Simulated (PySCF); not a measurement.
Choosing a molecule for a target property.

All species are isolated and taken at one optimised geometry, non-relativistic unless stated. Electronic properties by PySCF.

Dipoles, sizes and rotational constants follow the conformer. The torsions of the flexible species, by atom-mapped SMILES:
- `[CH2:1]=[CH:2][C:3]([F:4])([C:5]#[N:6])[C:7]#[N:8]`: C1–C2–C3–F4 0°
- `[F:1][C:2]([F:3])([F:4])[SiH2:5][O:6][GeH3:7]`: F1–C2–Si5–O6 176°, C2–Si5–O6–Ge7 -45°

(1) Wanted: HOMO energy between -11.4 eV and -10.6 eV (wB97X-D/def2-SVPD) and lowest singlet excitation above 7 eV (TDDFT wB97X-D/def2-SVPD), at PBE0-D3(BJ)/def2-SVP geometries. Which candidate meets both?
A. `FC(F)(F)[SiH2][O][GeH3]`
B. `[CH3][Cu]<-[C-]#[O+]`
C. `FC(F)(F)B(Cl)Cl`
D. `CC[SiH3]`
E. `C=CC(F)(C#N)C#N`

(2) Wanted: smallest rotational constant below 1 GHz (PBE0-D3(BJ)/def2-SVP) and electronic spatial extent ⟨r²⟩ about the centre of nuclear charge above 700 bohr² (wB97X-D/def2-SVPD), at PBE0-D3(BJ)/def2-SVP geometries. Which candidate meets both?
A. `[H][Si]([H])([H])CC`
B. `[CH3][Cu]<-[C-]#[O+]`
C. `C=CC(F)(C#N)C#N`
D. `FC(F)([SiH2][O][GeH3])F`

(3) Wanted: static isotropic polarisability below 70 au (wB97X-D/def2-SVPD) and HOMO–LUMO gap above 12.2 eV (wB97X-D/def2-SVPD), at PBE0-D3(BJ)/def2-SVP geometries. Which candidate meets both?
A. `C=CC(F)(C#N)C#N`
B. `FC(F)([SiH2][O][GeH3])F`
C. `[CH3][Cu]<-[C-]#[O+]`
D. `[H][Si]([H])([H])CC`

## Answers

(1) A. Computed values:
| species | HOMO energy | lowest singlet excitation |
| --- | --- | --- |
| FC(F)(F)B(Cl)Cl | -11.77 eV | 5.83 eV |
| C=CC(F)(C#N)C#N | -11.06 eV | 6.64 eV |
| FC(F)(F)[SiH2][O][GeH3] | -10.73 eV | 7.17 eV |
| CC[SiH3] | -10.40 eV | 8.15 eV |
| [CH3][Cu]<-[C-]#[O+] | -8.36 eV | 3.43 eV |

(2) D. Computed values:
```csv
species,smallest rotational constant,electronic spatial extent ⟨r²⟩ about the centre of nuclear charge
FC(F)([SiH2][O][GeH3])F,0.652 GHz,1573 bohr²
C=CC(F)(C#N)C#N,1.442 GHz,873 bohr²
[CH3][Cu]<-[C-]#[O+],2.205 GHz,528 bohr²
[H][Si]([H])([H])CC,4.445 GHz,346 bohr²
```

(3) D. Computed values:
```
                species  static isotropic polarisability  HOMO–LUMO gap
   [CH3][Cu]<-[C-]#[O+]                          52.7 au        7.88 eV
    [H][Si]([H])([H])CC                          55.0 au       12.49 eV
        C=CC(F)(C#N)C#N                          66.5 au       11.13 eV
FC(F)([SiH2][O][GeH3])F                          72.8 au       11.88 eV
```

Wall-clock times with 7 to 12 atoms in the input: PBE0-D3(BJ)/def2-SVP geometry optimisation (4 runs), 10 s to 4.6 min each; TDDFT wB97X-D/def2-SVPD (5 runs), 9.1 s to 2.9 min each. They ran on one thread of Intel Xeon at 2.5 GHz (where recorded). This isn't a like-for-like benchmark. Some hosts were shared, so the times are rough.
